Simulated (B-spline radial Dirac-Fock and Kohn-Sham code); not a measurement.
Form factor and incoherent scattering function of Fm⁶⁴⁺

System: fermium as Fm⁶⁴⁺, [Ar] 3d10 4s2 4p6.

These are calculated numbers from a radial finite-basis atomic code; the model is Dirac-Fock densities. f₀ is the Fourier transform of the spherical electron density, S the Waller-Hartree incoherent function, and s = sin θ/λ. The electron scattering factor follows from the Mott-Bethe formula f_e = 0.023934 Å⁻¹·(Z − f₀)/s².

```
s (Å⁻¹)      f₀       S  f_e (Å)
      0  36.000   0.000        –
   0.05  35.982   0.018  612.886
    0.1  35.927   0.074  153.353
   0.15  35.836   0.165   68.254
    0.2  35.709   0.291   38.469
   0.25  35.547   0.451   24.682
    0.3  35.350   0.643   17.192
   0.35  35.121   0.866   12.676
    0.4  34.860   1.116    9.744
   0.45  34.568   1.392    7.734
    0.5  34.247   1.692    6.295
    0.6  33.525   2.350    4.419
    0.7  32.708   3.071    3.287
    0.8  31.811   3.835    2.550
    0.9  30.851   4.626    2.043
      1  29.843   5.429    1.679
    1.1  28.805   6.234    1.408
    1.2  27.751   7.033    1.201
    1.4  25.647   8.593    0.908
    1.6  23.622  10.085    0.714
    1.8  21.738  11.497    0.578
      2  20.028  12.819    0.479
    2.5  16.521  15.676    0.320
      3  13.879  17.944    0.229
    3.5  11.759  19.844    0.172
      4   9.981  21.539    0.135
      5   7.336  24.462    0.089
      6   5.826  26.784    0.063
```

f₀ starts at the number of electrons, 36, and has fallen to half at s ≈ 2.29 Å⁻¹. The sum of ⟨r²⟩ over the electrons is 0.9957 bohr². For an ion f_e diverges as s goes to zero, because of the net charge.
